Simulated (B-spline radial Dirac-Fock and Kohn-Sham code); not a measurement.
# Characteristic X-ray lines: Lr³⁺

System: Lr³⁺, configuration 1s2 2s2 2p6 3s2 3p6 3d10 4s2 4p6 4d10 4f14 5s2 5p6 5d10 5f14 6s2 6p6, inside a Watson sphere of charge -3 and radius 1.8 Å (a model of the Madelung potential; inside it an electron's potential energy is raised by 24.0 eV).

Input of the calculation (task.json; shells as n, l, electrons):

```json
{"items": [{
  "Z": 103,
  "q": 3,
  "cfg": [[1, 0, 2], [2, 0, 2], [2, 1, 6], [3, 0, 2], [3, 1, 6], [3, 2, 10], [4, 0, 2], [4, 1, 6], [4, 2, 10], [4, 3, 14], [5, 0, 2], [5, 1, 6], [5, 2, 10], [5, 3, 14], [6, 0, 2], [6, 1, 6]],
  "A": 266,
  "rrms": 5.9465,
  "watson": [-3, 1.8],
  "do": ["binding"]
}]}
```

Run with: `python xray_run.py task.json out`

Calculated with a B-spline atomic structure program, using Dirac-Fock (average of configuration) total-energy differences with a finite nucleus, the Breit interaction including its frequency dependence, and self-energy and vacuum-polarisation corrections. A line energy is the difference of two single-hole energies; the list is a selection of electric-dipole transitions between resolved j subshells. No correlation.

```
 line  energy (eV)  wavelength (Å)
 K-P3     152932.7        0.081071
 K-P2     152912.8        0.081082
 K-O3     152644.4        0.081224
 K-O2     152528.1        0.081286
 Kβ2'     151431.3        0.081875
Kβ2''     150984.6        0.082117
  Kβ1     147087.0        0.084293
  Kβ3     145475.7        0.085227
  Kα1     130599.3        0.094935
  Kα2     123854.4         0.10010
L1-P3      30067.6         0.41235
L1-P2      30047.7         0.41262
  Lγ4      29779.3         0.41634
L1-O2      29663.0         0.41798
L2-P1      29028.3         0.42711
  Lγ6      28923.4         0.42866
L2-O1      28583.2         0.43377
  Lγ3      28566.2         0.43402
  Lγ2      28119.5         0.44092
  Lγ1      27907.9         0.44426
```
